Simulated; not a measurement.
Results of a calculation; reference values are marked as such.
Numerical settings for neutral fermium, [Rn] 5f12 7s2. Code: a radial shooting solver on a logarithmic mesh with Libxc functionals. Model: Dirac Kohn-Sham, PBEsol, spin-unpolarised, spherical densities, finite nucleus; open shells are shared between the two j in proportion to 2j + 1; Fermi nuclear charge, rms radius 5.89 fm (estimated from 0.836 A^(1/3) + 0.57 fm). The defaults (mesh step 0.008 in ln r, mesh end at 40 bohr or more with all orbitals vanishing there, Anderson mixing 0.5 over 9 steps, residual threshold near 1e-9 with the energy settled to 1e-9 hartree or 1e-11 of itself, here a cap of 73 iterations) give E = -34873.016 hartree and 5f7/2 at -4.033 eV in 16 iterations. Run on one thread of a shared host, so times are rough (Arm Neoverse V2): 0.19 s of CPU time, 0.19 s wall, 16 iterations on 2440 mesh points. Changes against that run (0 stands for a change within the tolerance of the run):

| setting | iterations | converged | E (mhartree) | e(5f7/2) (meV) | CPU (s) |
|---|---|---|---|---|---|
| mesh step in ln r 0.03 | 16 | yes | +0.031 | -0.00475 | 0.06 |
| mesh step in ln r 0.2 | 4 | no | diverged | - | 0.01 |
| mesh step in ln r 0.02 | 16 | yes | +0.00337 | 0 | 0.09 |
| mesh end (bohr) 1 | 14 | level above zero | +4.88e+05 | +5.37e+05 | 0.13 |
| mesh end (bohr) 8 | 16 | yes | +11.4 | +465 | 0.18 |
| residual threshold 0.01 | 9 | yes | 0 | +5.39 | 0.14 |
| residual threshold 0.1 | 9 | yes | 0 | +5.39 | 0.14 |
| mixing 1 | 20 | yes | 0 | 0 | 0.25 |
| linear mixing, mixing 0.8 | 73 | no | +3.98e+04 | -2.24e+05 | 2 |
| linear mixing, mixing 0.2 | 73 | no | 0 | 0 | 0.63 |
| mixing history 20 | 24 | yes | 0 | 0 | 0.25 |
| iteration cap 8 | 8 | no | 0 | +5.39 | 0.11 |

Settled on a wrong energy, with an occupied level pushed above zero by the early mesh end: mesh end (bohr) 1 (+488 hartree). Apart from these: settings that end as converged yet miss the energy by more than 1 mhartree: mesh end (bohr) 8 (+0.0114 hartree). A mesh that ends early acts as a hard wall.
